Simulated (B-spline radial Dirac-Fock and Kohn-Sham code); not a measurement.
These are calculated numbers from a radial B-spline solver; the model is independent-particle radiative and Coulomb Auger rates from relativistic LDA hole-state orbitals, with Dirac-Fock energies. Free neutral atoms.

**Question.** Order these holes by fluorescence yield, smallest first.
A. Nd M4 (3d3/2)
B. Ge K (1s)
C. Te L2 (2p1/2)
D. Bh K (1s)
E. Tb M4 (3d3/2)

**Answer.** A (0.00329), E (0.00605), C (0.0788), B (0.543), D (0.983).

**Question.** Order these holes by fluorescence yield, smallest first.
A. No L3 (2p3/2)
B. Pb L2 (2p1/2)
C. Po K (1s)
D. Pm M5 (3d5/2)
E. Sg L2 (2p1/2)

**Answer.** D (0.00392), B (0.388), A (0.528), E (0.602), C (0.972).

**Question.** Order these holes by natural width, smallest first.
A. Mc L2 (2p1/2)
B. Re L2 (2p1/2)
C. Zr M5 (3d5/2)
D. Ra L2 (2p1/2)
E. Se M5 (3d5/2)

**Answer.** E (0.0727 eV), C (0.0906 eV), B (5.00 eV), D (7.27 eV), A (20.2 eV).

**Question.** Order these holes by natural width, smallest first.
A. Mt K (1s)
B. Al L2 (2p1/2)
C. Hg L3 (2p3/2)
D. Sr M5 (3d5/2)
E. Tm M5 (3d5/2)

**Answer.** B (0.00589 eV), D (0.0695 eV), E (1.40 eV), C (5.73 eV), A (180 eV).

**Question.** Order these holes by natural width, smallest first.
A. Eu K (1s)
B. Hf K (1s)
C. N K (1s)
D. Ds L2 (2p1/2)
E. Nb M4 (3d3/2)

**Answer.** C (0.100 eV), E (0.120 eV), D (17.6 eV), A (20.5 eV), B (34.8 eV).
